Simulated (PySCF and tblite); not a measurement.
The numbers below are computed, except where a source is named.
System: C₅H₄OS, numbered as in [O:1]=[CH:2][c:3]1[cH:4][cH:5][s:6][cH:7]1.

Motion: rotation about the C3–C2 bond (torsion C4–C3–C2–O1 from 180° to 360°, rising). GFN2-xTB gives an electronic barrier of 6.6 kcal/mol and a reaction energy of 0.3 kcal/mol.

PBE0/pcSseg-1 + D3(BJ) on GFN2-xTB geometries gives 9.2 kcal/mol and k(298 K) = 2.4×10⁶ s⁻¹.

Problem. What does PBE0/6-31++G** + D3(BJ) give on GFN2-xTB geometries?

Solution. A barrier of 8.9 kcal/mol, 0.3 below the first DFT barrier (from unrounded values), a reaction energy of -0.8 kcal/mol and, with GFN2-xTB thermal terms, ΔG‡(298 K) = 8.8 kcal/mol and k = 4.4×10⁶ s⁻¹ (2 equivalent paths).

Programs: tblite and PySCF.

The calculation behind this (11 atoms in its input) took 75 s (wall time) on one thread of Intel Xeon 6975P-C, with a peak memory of 0.74 GiB. The host was shared with other jobs.
